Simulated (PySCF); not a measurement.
Al(F)(OH)2(OH2) (AlFH4O3), SMILES O.[OH][Al]([OH])[F] (of its parts, which are bonded in the computed structure), neutral, multiplicity 1.

Geometry: B3LYP-D3(BJ)/def2-SVP. The structure was generated by enumeration; whether it is a known compound was not checked. The values are those of a single conformer.

Two levels are set side by side: TDA-PBE/def2-SVPD (PySCF) and TDA-PBE0/def2-SVPD (PySCF). Vertical, same geometry. The lowest singlet is HOMO→LUMO 100 % with PBE and HOMO→LUMO 91 % with the other functional; states are paired by order. Differences are taken from unrounded values.

```json
[
 {"quantity": "lowest singlet excitation (eV)", "TDA-PBE": "5.62"},
 {"quantity": "lowest triplet excitation (TDA) (eV)", "TDA-PBE": "5.52"}
]
```

Task: These are the TDA-PBE values. What does TDA-PBE0 give? (An estimate is asked for; the answer gives what the named calculation found.)

Result: 
```csv
quantity,TDA-PBE0,TDA-PBE minus TDA-PBE0
lowest singlet excitation (eV),6.93,-1.31
lowest triplet excitation (TDA) (eV),6.71,-1.19
```

Functionals without exact exchange tend to place singlet excitations lower, as here. Differences between two approximate levels are no errors against the true value.

Rough cost on one machine, each run with all the roots and properties that it gave: TDA-PBE0 against TDA-PBE about 2 times.
